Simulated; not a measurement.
Species: NaOH (charge 0, singlet). SMILES: [OH][Na]
Geometry: optimised at B3LYP-D3(BJ)/def2-TZVP.

Wanted: atomisation energy, in kcal/mol. Set-up: UHF or UKS for open shells; frozen cores in correlated levels; atomisation electronic, to ground-state atoms; no spin-orbit coupling; non-relativistic; 6-311+G** with 5d, 6d on Na to Ar; dispersion terms only where a functional's name holds one. CBS(X,Y): correlation extrapolated as X^-3; Hartree-Fock from the larger set. Ab initio and DFT rows: single points at B3LYP-D3(BJ) geometries.

```csv
species,coefficient,"E at B3LYP/6-311+G**, Eh","E at B3LYP/def2-TZVPD, Eh"
[OH][Na] (NaOH),-1,-238.16789,-238.18080
H atom,+1,-0.50216,-0.50215
Na atom,+1,-162.28694,-162.29128
O atom,+1,-75.08988,-75.09698
```

Coupled cluster is a level with limits of its own, used here on species with T1 under 0.025 (0.045 for open shells) and stable references: CCSD(T)/CBS(def2-TZVPPD,def2-QZVPPD). Value to compare with, CCSD(T)/CBS(def2-TZVPPD,def2-QZVPPD): 187.8 kcal/mol. 1 Eh = 627.5095 kcal/mol.

**Question.** Work the quantity out at each level, and compare with CCSD(T)/CBS(def2-TZVPPD,def2-QZVPPD).

**Answer.** 
- B3LYP/6-311+G**: the sum of coefficient times E is 0.28891 Eh, or 181.29 kcal/mol. Result: 181.3 kcal/mol. Its difference against CCSD(T)/CBS(def2-TZVPPD,def2-QZVPPD) is -6.5 kcal/mol.
- B3LYP/def2-TZVPD: the sum of coefficient times E is 0.29039 Eh, or 182.22 kcal/mol. Result: 182.2 kcal/mol. Its difference against CCSD(T)/CBS(def2-TZVPPD,def2-QZVPPD) is -5.6 kcal/mol.
